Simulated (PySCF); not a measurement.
NICS in isomers of C5H10O2SSi2.

Definitions: NICS(0) = −σiso at the ring centroid; NICS(1) = −σiso and NICS(1)zz = −σzz at ±1 Å along the ring normal z. Level: GIAO PBE0/pcSseg-1 (PySCF, non-relativistic, gas phase) on the GFN2-xTB geometries, one conformer each. Atom numbers follow the mapped SMILES.

Question: Order these rings by mean NICS(1)zz, lowest (most negative) first (ppm).
A. ring C3–C7–Si8–O9–Si10 in `[CH:1]#[C:2][C@@:3]1([S@:4]([CH3:5])=[O:6])[CH2:7][SiH2:8][O:9][SiH2:10]1`
B. ring C3–C7–Si8–O9–Si10 in `[CH:1]#[C:2][C@@:3]1([S@@:4]([CH3:5])=[O:6])[CH2:7][SiH2:8][O:9][SiH2:10]1`
C. ring C4–C5–S6–C7–C8 in `[SiH3:1][O:2][CH2:3][c:4]1[cH:5][s:6][cH:7][c:8]1[O:9][SiH3:10]`
D. ring C4–Si6–C7–S8 in `[CH3:1][C:2]#[C:3][C@@:4]1([SiH3:5])[SiH2:6][CH2:7][S:8]1(=[O:9])=[O:10]`
E. ring C6–C7–C8–C9–O10 in `[CH3:1][S:2][Si@@H:3]([O:4][SiH3:5])[c:6]1[cH:7][cH:8][cH:9][o:10]1`
F. ring C4–C5–C6–C7–O8 in `[OH:1][Si@@H:2]([CH2:3][c:4]1[cH:5][cH:6][cH:7][o:8]1)[SiH2:9][SH:10]`

Answer: E (-28.1), F (-24.9), C (-23.6), B (-6.4), A (-2.5), D (1.3).

```csv
SMILES,ring,NICS(0),NICS(1),NICS(1)zz,HOMA,rms pucker (Å),ring atoms with four or more neighbours
CS[Si@@H](O[SiH3])c1ccco1,5-membered ring with O; formal bonds all aromatic,-12.3,-11.0,-28.1,0.49,0.00,0
O[Si@@H](Cc1ccco1)[SiH2]S,5-membered ring with O; formal bonds all aromatic,-11.7,-10.0,-24.9,0.38,0.00,0
[SiH3]OCc1cscc1O[SiH3],5-membered ring with S; formal bonds all aromatic,-13.5,-10.7,-23.6,0.74,0.00,0
C#C[C@@]1([S@@](C)=O)C[SiH2]O[SiH2]1,5-membered ring with O and 2 Si; formal bonds all single,-5.7,-3.6,-6.4,–,0.16,4
C#C[C@@]1([S@](C)=O)C[SiH2]O[SiH2]1,5-membered ring with O and 2 Si; formal bonds all single,-4.7,-2.6,-2.5,–,0.14,4
CC#C[C@@]1([SiH3])[SiH2]CS1(=O)=O,4-membered ring with S and Si; formal bonds all single,-3.4,-2.0,1.3,–,0.04,4
```

NICS(0) gives another order. The isotropic NICS(1) gives another order. HOMA uses Krygowski's 1993 parameters; it is left out where a ring has a four-coordinate atom, a triple bond, no multiple bond or a kind of bond without parameters. NICS(1) and NICS(1)zz are means over the two faces.

Timing: 6 timed runs behind this (PBE0/pcSseg-1 NMR shielding; inputs of 20 atoms) took 58 s to 1.9 min of wall time each (median 1.8 min), on one thread of Arm Neoverse N1 (where recorded). Some hosts were shared with other jobs, which can slow a run.
